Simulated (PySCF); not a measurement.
Isomers of C2H10Si2. All species are isolated molecules in the gas phase. One relaxed conformer stands for each flexible species; it need not be the lowest. Strings in code marks are SMILES.

Level of theory: PBE0-D3(BJ)/def2-TZVP (PySCF). All candidates: neutral, multiplicity 1. 

The HOMO–LUMO gap is 8.60 eV and the HOMO comes out as -8.30 eV.

Q: Which member has these values?
A) `CC([SiH3])[SiH3]`
B) `CC[SiH2][SiH3]` (C–C–Si–Si torsion 59°)
C) `[SiH3]CC[SiH3]` (Si–C–C–Si torsion 180°)
D) `C[SiH](C)[SiH3]`

A: A, `CC([SiH3])[SiH3]`. The others give `CC[SiH2][SiH3]` (C–C–Si–Si torsion 59°): 8.10 eV, -7.95 eV; `[SiH3]CC[SiH3]` (Si–C–C–Si torsion 180°): 8.39 eV, -8.01 eV; `C[SiH](C)[SiH3]`: 8.14 eV, -7.74 eV
